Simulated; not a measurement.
System: C2H7GeO, charge -1, multiplicity 1. It need not be the lowest isomer of its formula. Whether it binds its extra electron was not tested at this geometry. 
Structure (B3LYP-D3(BJ)/def2-TZVP minimum search):
```xyz
11

C     -2.8688    -0.3863     0.3970
C     -1.3842    -0.2547     0.7371
O     -0.6477    -0.0243    -0.4133
Ge     1.2517     0.1816    -0.2774
H     -3.2277     0.5281    -0.0832
H     -3.0234    -1.2135    -0.3012
H     -3.4708    -0.5694     1.2950
H     -1.0497    -1.1733     1.2546
H     -1.2533     0.5619     1.4718
H      1.4698    -1.0996     0.7263
H      1.2005     1.1952     1.0136
```
Charge -1, spin multiplicity 1.

Basis-set convergence of Hartree-Fock and CCSD(T) correlation energies (hartree) with the program. Valence correlation only, unless marked. No spin-orbit coupling. Frozen are the shells of the preceding noble gas and the d and f shells that filled before the atom's block. No relativistic terms.

```
basis        functions        E(HF)  E(corr, CCSD(T))
-----------  ---------  -----------  ----------------
aug-cc-pVDZ        168  -2230.02601          -0.69563
aug-cc-pVTZ        358  -2230.13698          -0.81779
aug-cc-pVQZ        655  -2230.15009          -0.85321
```

Extrapolating the two largest sets (X = 3 and 4) as X^-3: E(corr) = (64·(-0.85321) - 27·(-0.81779))/37 = -0.8791 Eh, an estimate of the basis-set limit. The largest set recovers 97.1 % of it, the smallest 79.1 %.
